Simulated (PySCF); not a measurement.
Mean polarisability (bohr³) of eight silicon and germanium compounds: PBE beside HF, computed with PySCF for isolated molecules in the bases named; differences from unrounded values. The eight are the first of their class met in an unordered collection, after screening for sound electronic states; none was chosen by its value. Each molecule has one DFT geometry for both levels.

| molecule | basis | HF | PBE | difference |
|---|---|---|---|---|
| Ge(H)(OH)2(OMe) (CH₆GeO₃), SMILES C[O][GeH]([OH])[OH] | def2-TZVP | 45.3 | 53.2 | 7.9 |
| ClF3H2OSi2, SMILES F[Si](F)(F)O[SiH2]Cl | def2-TZVP | 50.8 | 59.7 | 8.9 |
| Si(F)2(Cl)(vinyl) (C2H3ClF2Si), SMILES C=C[Si](F)(F)Cl | def2-TZVP | 53.0 | 58.4 | 5.4 |
| Si(F)2(OH)(OSiH3) (F₂H₄O₂Si₂), SMILES [SiH3]O[Si](F)(F)O | def2-TZVP | 46.6 | 55.0 | 8.4 |
| C4H5NSi, SMILES [SiH2]1C(=CC1)C#N | def2-TZVP | 71.1 | 77.6 | 6.5 |
| H8N2Si3, SMILES N1[SiH2][SiH]([SiH2]1)N | def2-TZVP | 89.5 | 101.4 | 11.9 |
| CH9N3Si, SMILES N[SiH](CN)N | def2-TZVP | 56.3 | 64.9 | 8.6 |
| C3H6N2Si, SMILES N#CC/C=N/[SiH3] | def2-TZVP | 69.2 | 77.4 | 8.3 |

PBE lies below HF in 0 and above it in 8 of the eight; the mean signed difference is 8.2 and the largest 11.9 bohr³.
